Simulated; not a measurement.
Ionisation ladder of ruthenium, from Ru I to Ru VII. Each ion is in the ground configuration listed by NIST, and IE = E(next ion) - E(this ion). Calculated with a radial shooting solver on a logarithmic mesh with Libxc functionals: scalar-relativistic Kohn-Sham, r2SCAN, spin-polarised, spherical densities, finite nucleus; open shells are filled with parallel spins first (spin-orbit coupling, left out, can overturn this in heavy ions); meta-GGA in the generalised Kohn-Sham scheme; Fermi nuclear charge, rms radius 4.4809 fm.

species  configuration  E (hartree)  IE, Delta-SCF (eV)  -e(HOMO) (eV)     HOMO  <r> HOMO (bohr)  IE, NIST (eV)       kind  error (eV)
Ru I      [Kr] 4d7 5s1  -4531.39370               7.703          3.457  4d down             1.73          7.361       exp.      +0.343
Ru II         [Kr] 4d7  -4531.11061              16.200         10.968  4d down             1.67           16.8  semi-emp.      -0.560
Ru III        [Kr] 4d6  -4530.51529              27.542         21.687  4d down             1.54         28.470  semi-emp.      -0.928
Ru IV         [Kr] 4d5  -4529.50315              46.450         39.362    4d up             1.42             45     theory      +1.450
Ru V          [Kr] 4d4  -4527.79612              61.291         53.719    4d up             1.36             59     theory      +2.291
Ru VI         [Kr] 4d3  -4525.54373              77.005         69.022    4d up             1.30             76     theory      +1.005
Ru VII        [Kr] 4d2  -4522.71383              93.462         85.132    4d up             1.26             93     theory      +0.462

Reference values: NIST Atomic Spectra Database (exp. = measured, semi-emp. = semi-empirical, theory = theoretical value adopted there). Errors are taken from the NIST values before rounding. The ionisation energy per charge of the ion left behind rises most, in proportion, at Ru IV ([Kr] 4d5), from 9.181 to 11.613 eV. Against the entries that are not theoretical the mean signed error is -0.6 % and the largest +4.7 %. Open shells are spherical and high-spin; term and fine-structure splittings are not resolved.

Cost: 8 timed runs behind this took 0.14 to 3.2 s of wall time each (median 0.15 s), on one thread (processor not recorded).
